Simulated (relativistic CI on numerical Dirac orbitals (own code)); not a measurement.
## Inner-shell lines of Te⁴⁵⁺

Calculated at this level of theory: Dirac-Coulomb-Breit CI, separate exchange-only KLI orbitals for each configuration, model QED (radiative potential, 1s self-energy scaled to tabulated hydrogen-like ionisation energies), unscaled Slater integrals (own radial code, finite nucleus).

CI space: 1s2 2s2 2p3, 1s 2s2 2p4, 1s 2s2 2p3 3p, 1s2 2s 2p4, 1s 2s 2p5, 1s 2s 2p4 3p. Levels of other configurations are missing.

The table holds the strongest lines. The upper levels have an inner-shell vacancy. Auger decay, open to those above the ionisation limit, is not computed, and radiative decays to configurations outside the model are missing too. Absolute energies can be off by a few tenths of a per cent, so close lines can change order. LS names give the leading component, which can be well under half, for lower levels too. Brackets number the levels in order of energy.

| E (eV) | Upper | Lower | A (s⁻¹) | gA (s⁻¹) |
| --- | --- | --- | --- | --- |
| 27491.3 | 1s 2s2 2p4 4P_5/2 [14] | 1s2 2s2 2p3 2D°_5/2 [3] | 1.61e+15 | 9.68e+15 |
| 27498.9 | 1s 2s 2p5 4P°_5/2 [21] | 1s2 2s 2p4 4P_3/2 [9] | 1.94e+15 | 1.16e+16 |
| 27500.9 | 1s 2s 2p5 2P°_3/2 [27] | 1s2 2s 2p4 2S_1/2 [13] | 2.54e+15 | 1.02e+16 |
| 27511.0 | 1s 2s2 2p4 4P_5/2 [14] | 1s2 2s2 2p3 4S°_3/2 [2] | 2.12e+15 | 1.27e+16 |
| 27512.1 | 1s 2s2 2p4 2D_5/2 [18] | 1s2 2s2 2p3 2P°_3/2 [8] | 2.71e+15 | 1.63e+16 |
| 27530.6 | 1s 2s2 2p4 2P_3/2 [15] | 1s2 2s2 2p3 2D°_5/2 [3] | 3.22e+15 | 1.29e+16 |
| 27770.5 | 1s 2s 2p5 4P°_3/2 [22] | 1s2 2s 2p4 2S_1/2 [6] | 2.36e+15 | 9.43e+15 |
| 27789.3 | 1s 2s 2p5 4P°_5/2 [21] | 1s2 2s 2p4 4P_5/2 [5] | 4.20e+15 | 2.52e+16 |
| 27805.5 | 1s 2s 2p5 2P°_1/2 [23] | 1s2 2s 2p4 2P_3/2 [7] | 7.34e+15 | 1.47e+16 |
| 27814.5 | 1s 2s2 2p4 2D_3/2 [20] | 1s2 2s2 2p3 2P°_1/2 [4] | 2.58e+15 | 1.03e+16 |
| 27816.7 | 1s 2s2 2p4 2D_5/2 [18] | 1s2 2s2 2p3 2D°_5/2 [3] | 4.04e+15 | 2.43e+16 |
| 27819.2 | 1s 2s2 2p4 2P_3/2 [15] | 1s2 2s2 2p3 2P°_3/2 [1] | 7.59e+15 | 3.04e+16 |
| 27822.0 | 1s 2s2 2p4 4P_3/2 [17] | 1s2 2s2 2p3 4S°_3/2 [2] | 3.53e+15 | 1.41e+16 |
| 27823.4 | 1s 2s 2p5 2P°_3/2 [27] | 1s2 2s 2p4 2D_5/2 [10] | 6.19e+15 | 2.48e+16 |
| 27830.9 | 1s 2s 2p5 4P°_1/2 [26] | 1s2 2s 2p4 4P_3/2 [9] | 7.21e+15 | 1.44e+16 |
| 27831.9 | 1s 2s 2p5 2P°_3/2 [24] | 1s2 2s 2p4 2P_3/2 [7] | 3.17e+15 | 1.27e+16 |
| 27836.2 | 1s 2s 2p5 4P°_3/2 [22] | 1s2 2s 2p4 4P_5/2 [5] | 5.28e+15 | 2.11e+16 |
| 27845.6 | 1s 2s2 2p4 2S_1/2 [25] | 1s2 2s2 2p3 2P°_3/2 [8] | 8.50e+15 | 1.70e+16 |
| 27847.0 | 1s 2s2 2p4 2D_3/2 [20] | 1s2 2s2 2p3 2D°_5/2 [3] | 5.56e+15 | 2.22e+16 |
| 27849.6 | 1s 2s2 2p4 2P_1/2 [19] | 1s2 2s2 2p3 4S°_3/2 [2] | 6.27e+15 | 1.25e+16 |

The run behind this took 0.16 s (wall time) on one thread (processor not recorded).
